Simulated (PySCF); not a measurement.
PySCF input for C3H2F4, SMILES F/C=C/C(F)(F)F, HF/def2-TZVP. Geometry optimised at B3LYP-D3(BJ)/def2-SVP.

```python
import numpy as np
from pyscf import gto, scf, dft, lo
from pyscf.data import radii
from pyscf.prop.polarizability import rks as pol

mol = gto.M(
    atom='''
    F     0.16228769   -2.84696274   -0.00000000
    C    -0.28475640   -1.59731008    0.00000000
    C     0.53959212   -0.55309108   -0.00000000
    C     0.03258175    0.85055146   -0.00000000
    F     0.46535940    1.52574036   -1.07975193
    F     0.46535940    1.52574036    1.07975193
    F    -1.31214323    0.90771367    0.00000000
    H    -1.37593375   -1.52773706    0.00000000
    H     1.62365962   -0.68324958   -0.00000000
    ''',
    basis='def2-TZVP',
    charge=0,
    spin=0,
    symmetry=True,
    max_memory=1600,
    verbose=4,
)
mf = scf.RHF(mol).density_fit(auxbasis='def2-universal-jkfit')
mf.conv_tol = 1e-10
mf.max_cycle = 100
mf.kernel()
mf.analyze()

# [left out here: the lines that compute and print the populations, bond orders and multipoles]
```

Output:

```
[...]
MO #188 (A" #68), energy= 7.49084394711331 occ= 0
MO #189 (A' #121), energy= 7.49988534261732 occ= 0
MO #190 (A' #122), energy= 7.52305983042419 occ= 0
MO #191 (A" #69), energy= 7.56865153546703 occ= 0
MO #192 (A' #123), energy= 7.58182348774533 occ= 0
MO #193 (A' #124), energy= 7.64275982168844 occ= 0
MO #194 (A" #70), energy= 7.74441576000614 occ= 0
MO #195 (A' #125), energy= 7.86056120239727 occ= 0
MO #196 (A" #71), energy= 7.87509942868063 occ= 0
MO #197 (A' #126), energy= 7.87583635090681 occ= 0
MO #198 (A' #127), energy= 7.93032263342733 occ= 0
MO #199 (A' #128), energy= 8.00128843085439 occ= 0
MO #200 (A" #72), energy= 8.01632952087428 occ= 0
MO #201 (A" #73), energy= 8.10913158288987 occ= 0
MO #202 (A' #129), energy= 8.11180758016257 occ= 0
MO #203 (A" #74), energy= 8.88069735638149 occ= 0
MO #204 (A' #130), energy= 8.89303057775875 occ= 0
MO #205 (A" #75), energy= 8.91234260367019 occ= 0
MO #206 (A" #76), energy= 8.91729489543966 occ= 0
MO #207 (A' #131), energy= 8.98570390499958 occ= 0
MO #208 (A" #77), energy= 9.05395854238436 occ= 0
MO #209 (A' #132), energy= 9.06668614642578 occ= 0
MO #210 (A' #133), energy= 9.11646449113849 occ= 0
MO #211 (A" #78), energy= 9.27550899529871 occ= 0
MO #212 (A" #79), energy= 9.34408200870569 occ= 0
MO #213 (A" #80), energy= 9.35473891350738 occ= 0
MO #214 (A' #134), energy= 9.37551336268278 occ= 0
MO #215 (A' #135), energy= 9.45550867652334 occ= 0
MO #216 (A' #136), energy= 9.48082781858156 occ= 0
MO #217 (A' #137), energy= 9.53369338291615 occ= 0
MO #218 (A' #138), energy= 9.57225306390933 occ= 0
MO #219 (A" #81), energy= 9.59530271727437 occ= 0
MO #220 (A' #139), energy= 9.61056873899519 occ= 0
MO #221 (A" #82), energy= 9.66889422587991 occ= 0
MO #222 (A' #140), energy= 9.71408818799858 occ= 0
MO #223 (A' #141), energy= 23.2056050269997 occ= 0
MO #224 (A' #142), energy= 23.7853791706992 occ= 0
MO #225 (A' #143), energy= 23.9137258324216 occ= 0
MO #226 (A" #83), energy= 58.913520897776 occ= 0
MO #227 (A' #144), energy= 58.9547061386097 occ= 0
MO #228 (A' #145), energy= 59.0099989522741 occ= 0
MO #229 (A' #146), energy= 59.0203976579526 occ= 0
 ** Mulliken pop on meta-lowdin orthogonal AOs  **
 ** Mulliken pop  **
pop of  0 F 1s            1.99999
pop of  0 F 2s            1.81968
pop of  0 F 3s            0.00359
pop of  0 F 4s            0.00082
pop of  0 F 5s            0.00001
pop of  0 F 2px           1.92300
pop of  0 F 2py           1.59875
pop of  0 F 2pz           1.92999
pop of  0 F 3px           0.00459
pop of  0 F 3py           0.00177
pop of  0 F 3pz           0.00222
pop of  0 F 4px           0.00095
pop of  0 F 4py           0.00103
pop of  0 F 4pz           0.00112
pop of  0 F 3dxy          0.00244
pop of  0 F 3dyz          0.00142
pop of  0 F 3dz^2         0.00141
pop of  0 F 3dxz          0.00021
pop of  0 F 3dx2-y2       0.00317
pop of  0 F 4dxy          0.00025
pop of  0 F 4dyz          0.00011
pop of  0 F 4dz^2         0.00014
pop of  0 F 4dxz          0.00003
pop of  0 F 4dx2-y2       0.00031
pop of  0 F 4f-3          0.00010
pop of  0 F 4f-2          0.00003
pop of  0 F 4f-1          0.00009
pop of  0 F 4f+0          0.00003
pop of  0 F 4f+1          0.00001
pop of  0 F 4f+2          0.00003
pop of  0 F 4f+3          0.00014
pop of  1 C 1s            1.99999
pop of  1 C 2s            0.94734
pop of  1 C 3s            0.00704
pop of  1 C 4s            0.00072
pop of  1 C 5s            0.00022
pop of  1 C 2px           1.06373
pop of  1 C 2py           0.74086
pop of  1 C 2pz           0.91052
pop of  1 C 3px           0.00794
pop of  1 C 3py           0.01127
pop of  1 C 3pz           0.00162
pop of  1 C 4px           0.00125
pop of  1 C 4py           0.00065
pop of  1 C 4pz           0.00025
pop of  1 C 3dxy          0.00545
pop of  1 C 3dyz          0.00645
pop of  1 C 3dz^2         0.00236
pop of  1 C 3dxz          0.00089
pop of  1 C 3dx2-y2       0.00348
pop of  1 C 4dxy          0.00032
pop of  1 C 4dyz          0.00010
pop of  1 C 4dz^2         0.00009
pop of  1 C 4dxz          0.00007
pop of  1 C 4dx2-y2       0.00104
pop of  1 C 4f-3          0.00051
pop of  1 C 4f-2          0.00004
pop of  1 C 4f-1          0.00040
pop of  1 C 4f+0          0.00044
pop of  1 C 4f+1          0.00062
pop of  1 C 4f+2          0.00015
pop of  1 C 4f+3          0.00128
pop of  2 C 1s            1.99999
pop of  2 C 2s            0.98118
pop of  2 C 3s            0.00516
pop of  2 C 4s            0.00084
pop of  2 C 5s            0.00017
pop of  2 C 2px           1.10086
pop of  2 C 2py           0.99346
pop of  2 C 2pz           1.10440
pop of  2 C 3px           0.00503
pop of  2 C 3py           0.00820
pop of  2 C 3pz           0.00544
pop of  2 C 4px           0.00128
pop of  2 C 4py           0.00082
pop of  2 C 4pz           0.00026
pop of  2 C 3dxy          0.00424
pop of  2 C 3dyz          0.00146
pop of  2 C 3dz^2         0.00315
pop of  2 C 3dxz          0.00207
pop of  2 C 3dx2-y2       0.00202
pop of  2 C 4dxy          0.00045
pop of  2 C 4dyz          0.00036
pop of  2 C 4dz^2         0.00009
pop of  2 C 4dxz          0.00009
pop of  2 C 4dx2-y2       0.00082
pop of  2 C 4f-3          0.00056
pop of  2 C 4f-2          0.00004
pop of  2 C 4f-1          0.00060
pop of  2 C 4f+0          0.00049
pop of  2 C 4f+1          0.00060
pop of  2 C 4f+2          0.00008
pop of  2 C 4f+3          0.00134
pop of  3 C 1s            1.99999
pop of  3 C 2s            0.83531
pop of  3 C 3s            0.01112
pop of  3 C 4s            0.00033
pop of  3 C 5s            0.00024
pop of  3 C 2px           0.64833
pop of  3 C 2py           0.87401
pop of  3 C 2pz           0.63520
pop of  3 C 3px           0.01249
pop of  3 C 3py           0.01092
pop of  3 C 3pz           0.01201
pop of  3 C 4px           0.00053
pop of  3 C 4py           0.00048
pop of  3 C 4pz           0.00040
pop of  3 C 3dxy          0.00491
pop of  3 C 3dyz          0.00458
pop of  3 C 3dz^2         0.00663
pop of  3 C 3dxz          0.00595
pop of  3 C 3dx2-y2       0.00613
pop of  3 C 4dxy          0.00059
pop of  3 C 4dyz          0.00076
pop of  3 C 4dz^2         0.00051
pop of  3 C 4dxz          0.00032
pop of  3 C 4dx2-y2       0.00080
pop of  3 C 4f-3          0.00059
pop of  3 C 4f-2          0.00026
pop of  3 C 4f-1          0.00098
pop of  3 C 4f+0          0.00082
pop of  3 C 4f+1          0.00051
pop of  3 C 4f+2          0.00074
pop of  3 C 4f+3          0.00081
pop of  4 F 1s            1.99999
pop of  4 F 2s            1.83657
pop of  4 F 3s            0.00452
pop of  4 F 4s            0.00091
pop of  4 F 5s            0.00003
pop of  4 F 2px           1.90937
pop of  4 F 2py           1.85234
pop of  4 F 2pz           1.69425
pop of  4 F 3px           0.00316
pop of  4 F 3py           0.00330
pop of  4 F 3pz           0.00220
pop of  4 F 4px           0.00106
pop of  4 F 4py           0.00102
pop of  4 F 4pz           0.00127
pop of  4 F 3dxy          0.00095
pop of  4 F 3dyz          0.00336
pop of  4 F 3dz^2         0.00246
pop of  4 F 3dxz          0.00208
pop of  4 F 3dx2-y2       0.00064
pop of  4 F 4dxy          0.00011
pop of  4 F 4dyz          0.00034
pop of  4 F 4dz^2         0.00027
pop of  4 F 4dxz          0.00024
pop of  4 F 4dx2-y2       0.00008
pop of  4 F 4f-3          0.00001
pop of  4 F 4f-2          0.00010
pop of  4 F 4f-1          0.00015
pop of  4 F 4f+0          0.00006
pop of  4 F 4f+1          0.00008
pop of  4 F 4f+2          0.00006
pop of  4 F 4f+3          0.00001
pop of  5 F 1s            1.99999
pop of  5 F 2s            1.83657
pop of  5 F 3s            0.00452
pop of  5 F 4s            0.00091
pop of  5 F 5s            0.00003
pop of  5 F 2px           1.90937
pop of  5 F 2py           1.85234
pop of  5 F 2pz           1.69425
pop of  5 F 3px           0.00316
pop of  5 F 3py           0.00330
pop of  5 F 3pz           0.00220
pop of  5 F 4px           0.00106
pop of  5 F 4py           0.00102
pop of  5 F 4pz           0.00127
pop of  5 F 3dxy          0.00095
pop of  5 F 3dyz          0.00336
pop of  5 F 3dz^2         0.00246
pop of  5 F 3dxz          0.00208
pop of  5 F 3dx2-y2       0.00064
pop of  5 F 4dxy          0.00011
pop of  5 F 4dyz          0.00034
pop of  5 F 4dz^2         0.00027
pop of  5 F 4dxz          0.00024
pop of  5 F 4dx2-y2       0.00008
pop of  5 F 4f-3          0.00001
pop of  5 F 4f-2          0.00010
pop of  5 F 4f-1          0.00015
pop of  5 F 4f+0          0.00006
pop of  5 F 4f+1          0.00008
pop of  5 F 4f+2          0.00006
pop of  5 F 4f+3          0.00001
pop of  6 F 1s            1.99999
pop of  6 F 2s            1.83533
pop of  6 F 3s            0.00431
pop of  6 F 4s            0.00097
pop of  6 F 5s            0.00003
pop of  6 F 2px           1.55316
pop of  6 F 2py           1.95743
pop of  6 F 2pz           1.94996
pop of  6 F 3px           0.00150
pop of  6 F 3py           0.00389
pop of  6 F 3pz           0.00294
pop of  6 F 4px           0.00137
pop of  6 F 4py           0.00099
pop of  6 F 4pz           0.00101
pop of  6 F 3dxy          0.00156
pop of  6 F 3dyz          0.00008
pop of  6 F 3dz^2         0.00159
pop of  6 F 3dxz          0.00165
pop of  6 F 3dx2-y2       0.00443
pop of  6 F 4dxy          0.00020
pop of  6 F 4dyz          0.00002
pop of  6 F 4dz^2         0.00017
pop of  6 F 4dxz          0.00021
pop of  6 F 4dx2-y2       0.00043
pop of  6 F 4f-3          0.00008
pop of  6 F 4f-2          0.00001
pop of  6 F 4f-1          0.00001
pop of  6 F 4f+0          0.00004
pop of  6 F 4f+1          0.00011
pop of  6 F 4f+2          0.00006
pop of  6 F 4f+3          0.00017
pop of  7 H 1s            0.84767
pop of  7 H 2s            0.00853
pop of  7 H 3s            0.00308
pop of  7 H 2px           0.00180
pop of  7 H 2py           0.00038
pop of  7 H 2pz           0.00009
pop of  8 H 1s            0.84422
pop of  8 H 2s            0.00709
pop of  8 H 3s            0.00251
pop of  8 H 2px           0.00127
pop of  8 H 2py           0.00026
pop of  8 H 2pz           0.00009
 [note: PySCF takes these on meta-Lowdin orbitals]
 ** Mulliken atomic charges  **
charge of    0F =     -0.29744
charge of    1C =      0.28291
charge of    2C =     -0.22554
charge of    3C =      0.92276
charge of    4F =     -0.32100
charge of    5F =     -0.32100
charge of    6F =     -0.32370
charge of    7H =      0.13844
charge of    8H =      0.14456
Dipole moment(X, Y, Z, Debye): -0.11784, -1.27280, -0.00000
Mulliken charges [-0.2443  0.1799 -0.2432  0.7021 -0.239  -0.239  -0.2502  0.1668  0.1668] spin [0. 0. 0. 0. 0. 0. 0. 0. 0.]
lowdin charges [ 0.1442 -0.1877 -0.1469 -0.5469  0.1461  0.1461  0.1475  0.1394  0.1581] spin [0. 0. 0. 0. 0. 0. 0. 0. 0.]
meta_lowdin charges [-0.2974  0.2829 -0.2255  0.9228 -0.321  -0.321  -0.3237  0.1384  0.1446] spin [0. 0. 0. 0. 0. 0. 0. 0. 0.]
IAO charges [-0.3071  0.2676 -0.267   0.9604 -0.3328 -0.3328 -0.3342  0.1689  0.1769] spin [0. 0. 0. 0. 0. 0. 0. 0. 0.]
bond order F1-C2: Mayer 0.970, Wiberg (Lowdin) 1.739
bond order F1-C3: Mayer 0.001, Wiberg (Lowdin) 0.154
bond order C2-C3: Mayer 1.945, Wiberg (Lowdin) 2.057
bond order C2-C4: Mayer 0.037, Wiberg (Lowdin) 0.242
bond order C3-C4: Mayer 1.054, Wiberg (Lowdin) 1.156
bond order C3-F5: Mayer -0.011, Wiberg (Lowdin) 0.101
bond order C4-F5: Mayer 1.043, Wiberg (Lowdin) 1.692
bond order C3-F6: Mayer -0.011, Wiberg (Lowdin) 0.101
bond order C4-F6: Mayer 1.043, Wiberg (Lowdin) 1.692
bond order C4-F7: Mayer 1.030, Wiberg (Lowdin) 1.678
bond order C2-H8: Mayer 0.971, Wiberg (Lowdin) 0.870
bond order C3-H8: Mayer -0.014, Wiberg (Lowdin) 0.105
bond order C2-H9: Mayer 0.007, Wiberg (Lowdin) 0.111
bond order C3-H9: Mayer 0.942, Wiberg (Lowdin) 0.826
dipole / D [-0.1178 -1.2728  0.    ] traceless quadrupole (Buckingham) / D A [[ 6.1162  2.4044 -0.    ]
 [ 2.4044 -5.4936  0.    ]
 [-0.      0.     -0.6226]]
ESP charges [-0.1766  0.2281 -0.5273  0.6796 -0.2108 -0.2108 -0.2207  0.1588  0.2798]
Isotropic polarizability 35.8922399459
Polarizability anisotropy 13.9376373815
 [note: in bohr^3; PySCF forms this from the diagonal elements alone (xx 35.54, yy 44.11, zz 28.03). In these axes the tensor also has xy = 5.53, so the true, rotation-invariant anisotropy is larger]
```

Self-consistency was reached.
